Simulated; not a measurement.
Tc, 43 electrons, occupied as [Kr] 4d5 5s1 7f1 (not the ground configuration).

Calculated with a radial shooting solver on a logarithmic mesh with Libxc functionals: Dirac Kohn-Sham, BLYP, spin-unpolarised, spherical densities, point nucleus; open shells fill j = l - 1/2 first.

Energy parts (hartree):
| part | energy |
|---|---|
| total | -4286.55658 |
| kinetic | 4453.01807 |
| electron-nucleus | -10347.33333 |
| Hartree | 1736.60584 |
| exchange-correlation | -128.84715 |

Orbitals (lengths in bohr, moments of r in powers of bohr; r(max) is where P^2 peaks):
orbital  occ.  eigenvalue (hartree)      <r^4>   r(max)    <1/r>      <r>
1s1/2       2             -766.9201  6.517e-06  0.02228    44.71  0.03428
2s1/2       2             -109.6063   0.001195   0.1263    10.20   0.1493
2p1/2       2             -101.1010  0.0007906  0.09812    10.18   0.1271
2p3/2       4             -96.75267  0.0008901   0.1020    9.669   0.1318
3s1/2       2             -19.28744    0.06045   0.3725    3.506   0.4153
3p1/2       2             -16.01964    0.06199   0.3594    3.407   0.4092
3p3/2       4             -15.29260    0.06837   0.3689    3.284   0.4198
3d3/2       4              -9.50846    0.06905   0.3097    3.101   0.3971
3d5/2       6              -9.36870    0.07126   0.3124    3.070   0.4006
4s1/2       2              -2.94451      2.431   0.9487    1.299    1.057
4p1/2       2              -1.98930      3.674    1.006    1.178    1.152
4p3/2       4              -1.88033      4.088    1.030    1.141    1.182
4d3/2       4              -0.49723      22.99    1.263   0.8068    1.669
4d5/2       1              -0.48641      24.14    1.275   0.7973    1.689
5s1/2       1              -0.39981      170.4    2.622   0.4214    3.043
7f5/2       1              -0.00983  2.026e+07    68.14  0.01968    62.72
7f7/2       0              -0.00983  2.026e+07    68.14  0.01968    62.72

The highest occupied level is 7f5/2 at -0.268 eV. The density falls to 0.001 e/bohr^3 at r = 4.23 bohr. Summed over all electrons, <r^2> = 4237 bohr^2, which gives a Langevin (diamagnetic) susceptibility term of -3.36e+03 x 10^-6 cm^3/mol.

Cost: the calculation behind this took 0.16 s of wall time on one thread (processor not recorded).
